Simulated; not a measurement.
Born–Oppenheimer molecular dynamics of CH₂BOSi (6 atoms, charge 0, multiplicity 2). It goes on from the last frame of an earlier run, with new velocities.

Method: UKS B3LYP-D4/def2-SVP.

```
ensemble        : NVT, Langevin thermostat
time step       : 0.5 fs
steps asked     : 248
set temperature : 300 K
friction        : 0.02 /fs
seed            : 789074
```

Frames 2.5 fs apart, positions in Å, forces in eV/Å.

Velocities at 0.0 fs (Å/ps):

```
B 1.72 9.35 5.30
C -6.84 -3.37 4.77
O 1.27 2.99 -2.25
Si 1.38 -3.26 -3.40
H 4.60 -6.27 -2.63
H -0.20 -10.39 19.52
```

```xyz
6
Properties=species:S:1:pos:R:3:forces:R:3 time_fs=0.0 energy_less_start_eV=0.000 T=250
B 0.797 -2.166 1.466 0.05 -0.19 0.23
C 0.387 -1.383 0.441 0.00 0.21 -0.24
O 0.036 -0.631 -0.530 -0.40 0.40 -0.12
Si -0.725 0.956 -0.418 0.47 -0.57 -0.57
H -0.319 1.624 -1.730 -0.12 -0.21 0.51
H -0.073 1.491 0.798 0.01 0.37 0.19
6
Properties=species:S:1:pos:R:3:forces:R:3 time_fs=2.5 energy_less_start_eV=0.006 T=228
B 0.803 -2.145 1.481 0.01 -0.25 0.27
C 0.368 -1.388 0.447 -0.03 0.61 -0.70
O 0.036 -0.623 -0.534 -0.24 -0.21 0.26
Si -0.721 0.947 -0.426 0.62 -0.21 0.16
H -0.308 1.613 -1.726 -0.07 -0.12 0.41
H -0.076 1.471 0.848 -0.29 0.17 -0.40
6
Properties=species:S:1:pos:R:3:forces:R:3 time_fs=5.0 energy_less_start_eV=0.010 T=176
B 0.810 -2.125 1.493 -0.13 -0.09 0.03
C 0.353 -1.387 0.449 0.19 0.46 -0.48
O 0.034 -0.618 -0.537 -0.18 -0.51 0.27
Si -0.718 0.935 -0.433 0.45 -0.04 0.65
H -0.305 1.601 -1.705 0.03 0.06 0.08
H -0.091 1.456 0.864 -0.36 0.13 -0.55
6
Properties=species:S:1:pos:R:3:forces:R:3 time_fs=7.5 energy_less_start_eV=0.014 T=166
B 0.815 -2.104 1.506 -0.28 0.05 -0.22
C 0.339 -1.389 0.447 0.47 0.15 -0.05
O 0.036 -0.620 -0.539 -0.21 -0.54 0.06
Si -0.711 0.925 -0.438 0.16 -0.06 0.86
H -0.305 1.607 -1.676 0.15 0.21 -0.29
H -0.103 1.443 0.854 -0.29 0.19 -0.37
6
Properties=species:S:1:pos:R:3:forces:R:3 time_fs=10.0 energy_less_start_eV=0.017 T=128
B 0.821 -2.085 1.523 -0.49 0.30 -0.61
C 0.331 -1.387 0.447 0.80 -0.28 0.54
O 0.038 -0.625 -0.543 -0.24 -0.44 -0.12
Si -0.703 0.918 -0.441 -0.12 -0.06 0.60
H -0.309 1.619 -1.668 0.19 0.21 -0.35
H -0.126 1.440 0.836 -0.13 0.27 -0.06
6
Properties=species:S:1:pos:R:3:forces:R:3 time_fs=12.5 energy_less_start_eV=0.017 T=133
B 0.823 -2.070 1.538 -0.62 0.46 -0.87
C 0.329 -1.383 0.449 0.95 -0.49 0.82
O 0.039 -0.629 -0.548 -0.17 -0.42 -0.09
Si -0.695 0.911 -0.441 -0.27 0.27 -0.21
H -0.311 1.660 -1.679 0.06 -0.13 0.09
H -0.159 1.463 0.817 0.05 0.31 0.26
6
Properties=species:S:1:pos:R:3:forces:R:3 time_fs=15.0 energy_less_start_eV=0.023 T=127
B 0.821 -2.050 1.546 -0.45 0.21 -0.50
C 0.332 -1.380 0.456 0.68 -0.01 0.13
O 0.040 -0.630 -0.556 -0.01 -0.64 0.30
Si -0.689 0.907 -0.439 -0.23 0.71 -0.72
H -0.309 1.694 -1.700 -0.08 -0.46 0.55
H -0.182 1.504 0.813 0.08 0.19 0.24
6
Properties=species:S:1:pos:R:3:forces:R:3 time_fs=17.5 energy_less_start_eV=0.020 T=124
B 0.816 -2.031 1.549 -0.18 -0.14 0.06
C 0.338 -1.372 0.465 0.36 0.45 -0.64
O 0.042 -0.634 -0.564 0.09 -0.71 0.58
Si -0.682 0.903 -0.438 -0.14 0.97 -0.34
H -0.306 1.699 -1.692 -0.07 -0.47 0.50
H -0.184 1.544 0.828 -0.05 -0.09 -0.16
6
Properties=species:S:1:pos:R:3:forces:R:3 time_fs=20.0 energy_less_start_eV=0.018 T=198
B 0.806 -2.011 1.558 0.04 -0.43 0.53
C 0.345 -1.361 0.474 0.09 0.73 -1.20
O 0.043 -0.641 -0.569 0.10 -0.60 0.77
Si -0.678 0.903 -0.435 -0.10 0.83 0.24
H -0.309 1.671 -1.671 0.02 -0.22 0.10
H -0.174 1.583 0.835 -0.15 -0.32 -0.44
6
Properties=species:S:1:pos:R:3:forces:R:3 time_fs=22.5 energy_less_start_eV=-0.001 T=190
B 0.793 -1.995 1.575 0.03 -0.33 0.41
C 0.357 -1.345 0.477 0.14 0.37 -0.80
O 0.044 -0.650 -0.570 0.02 -0.22 0.57
Si -0.677 0.903 -0.430 -0.25 0.44 0.19
H -0.321 1.644 -1.662 0.09 -0.03 -0.18
H -0.180 1.595 0.815 -0.03 -0.23 -0.20
6
Properties=species:S:1:pos:R:3:forces:R:3 time_fs=25.0 energy_less_start_eV=-0.003 T=135
B 0.782 -1.983 1.592 -0.12 -0.01 -0.09
C 0.368 -1.328 0.476 0.44 -0.40 0.29
O 0.045 -0.657 -0.567 -0.14 0.31 0.08
Si -0.678 0.904 -0.423 -0.48 0.00 -0.34
H -0.322 1.617 -1.665 0.10 0.07 -0.25
H -0.200 1.590 0.789 0.21 0.03 0.32
6
Properties=species:S:1:pos:R:3:forces:R:3 time_fs=27.5 energy_less_start_eV=0.003 T=157
B 0.771 -1.976 1.605 -0.16 0.20 -0.39
C 0.383 -1.311 0.477 0.54 -0.90 0.94
O 0.043 -0.663 -0.565 -0.21 0.63 -0.18
Si -0.678 0.905 -0.415 -0.47 0.01 -0.44
H -0.322 1.591 -1.679 0.08 0.08 -0.13
H -0.212 1.597 0.805 0.22 -0.01 0.20
```

Of the whole run (124 fs, mean temperature of the second half 285 K): A run of 0.12 ps of so small a system gives no equilibrium averages.

The run took 31 min on 2 threads of Arm Neoverse N1, with other jobs on the host, peak memory 0.19 GiB.
